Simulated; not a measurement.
`[BH2][Al]([NH2])[C](=C)Cl`, relaxed with RKS PBE-D4/def2-SVP from a rough embedded geometry. The force threshold is 0.03 eV/Å; the program also tests the step.

Charge 0, multiplicity 1.

Start:

```xyz
12

B    -1.193   -0.476   -1.881
Al    0.192    0.329   -0.557
N     1.728    1.136   -1.276
C     0.122    0.072    1.370
C    -0.964   -0.632    1.921
Cl    1.382    0.613    2.429
H    -2.119   -1.062   -1.383
H    -1.077   -0.340   -2.989
H     2.145    1.812   -0.566
H     2.498    0.389   -1.372
H    -1.745   -1.037    1.310
H    -0.969   -0.803    2.996
```

```
         step  energy (eV)  largest force (eV/Å)  largest move (Å)
            1  -23432.0549                 2.882             0.000
            2  -23432.4628                 1.437             0.196
            3  -23432.5879                 1.914             0.195
            4  -23432.8057                 0.466             0.200
            5  -23432.9027                 0.219             0.200
            6  -23432.9269                 0.205             0.054
 7 (rejected)  -23432.9215                 1.291             0.195
            8  -23432.9563                 0.180             0.096
            9  -23432.9657                 0.129             0.100
10 (rejected)  -23432.9595                 0.323             0.086
           11  -23432.9705                 0.045             0.042
           12  -23432.9718                 0.042             0.042
           13  -23432.9723                 0.046             0.035
           14  -23432.9725                 0.033             0.034
           15  -23432.9725                 0.031             0.028
           16  -23432.9726                 0.012             0.003
```

End:

```xyz
12

B    -1.138   -0.551   -1.941
Al    0.282    0.165   -0.516
N     1.798    0.968   -1.019
C     0.066    0.008    1.441
C    -0.978   -0.571    2.071
Cl    1.376    0.695    2.428
H    -2.147   -1.163   -1.629
H    -0.998   -0.374   -3.141
H     2.499    1.312   -0.356
H     2.099    1.151   -1.979
H    -1.797   -1.001    1.470
H    -1.062   -0.640    3.170
```

Run time 18 s (4 threads of a server CPU on a shared host); peak host memory 0.23 GiB.
